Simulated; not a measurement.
All-electron atom: the radon ion Rn9+ in [Xe] 4f14 5d9 (the NIST ground configuration). All-electron calculation, Dirac Kohn-Sham, exchange-only LDA, spin-unpolarised, spherical densities, finite nucleus; open shells are shared between the two j in proportion to 2j + 1; Fermi nuclear charge, rms radius 5.6915 fm. Program: a radial shooting solver on a logarithmic mesh with Libxc functionals.

Unscreened Slater integrals over Kohn-Sham orbitals (eV). Large and small components are both included. Empty in this configuration: 6s1/2.

\begin{tabular}{lr}
integral & value \\ \hline
F0(5d5/2,5d5/2) & 23.667 \\
F2(5d5/2,5d5/2) & 12.626 \\
F4(5d5/2,5d5/2) & 8.5896 \\
F0(5d5/2,5d3/2) & 23.973 \\
F2(5d5/2,5d3/2) & 12.770 \\
G2(5d5/2,5d3/2) & 12.743 \\
G4(5d5/2,5d3/2) & 8.6701 \\
F0(5d5/2,5p3/2) & 25.410 \\
F2(5d5/2,5p3/2) & 13.332 \\
G1(5d5/2,5p3/2) & 16.653 \\
G3(5d5/2,5p3/2) & 10.493 \\
F0(5d5/2,5p1/2) & 26.277 \\
G3(5d5/2,5p1/2) & 9.7178 \\
F0(5d5/2,6s1/2) & 17.919 \\
G2(5d5/2,6s1/2) & 3.6150 \\
F0(5d3/2,5d3/2) & 24.296 \\
F2(5d3/2,5d3/2) & 12.944 \\
F0(5d3/2,5p3/2) & 25.813 \\
F2(5d3/2,5p3/2) & 13.639 \\
G1(5d3/2,5p3/2) & 17.212 \\
G3(5d3/2,5p3/2) & 10.850 \\
F0(5d3/2,5p1/2) & 26.741 \\
G1(5d3/2,5p1/2) & 16.282 \\
F0(5d3/2,6s1/2) & 18.025 \\
G2(5d3/2,6s1/2) & 3.3341 \\
F0(5p3/2,5p3/2) & 27.727 \\
F2(5p3/2,5p3/2) & 14.993 \\
F0(5p3/2,5p1/2) & 28.954 \\
G2(5p3/2,5p1/2) & 15.030 \\
F0(5p3/2,6s1/2) & 18.513 \\
G1(5p3/2,6s1/2) & 1.9537 \\
F0(5p1/2,5p1/2) & 30.448 \\
F0(5p1/2,6s1/2) & 18.815 \\
G1(5p1/2,6s1/2) & 1.5958 \\
F0(6s1/2,6s1/2) & 15.562 \\
\end{tabular}

The calculation behind this took 0.17 s on one thread (processor not recorded).
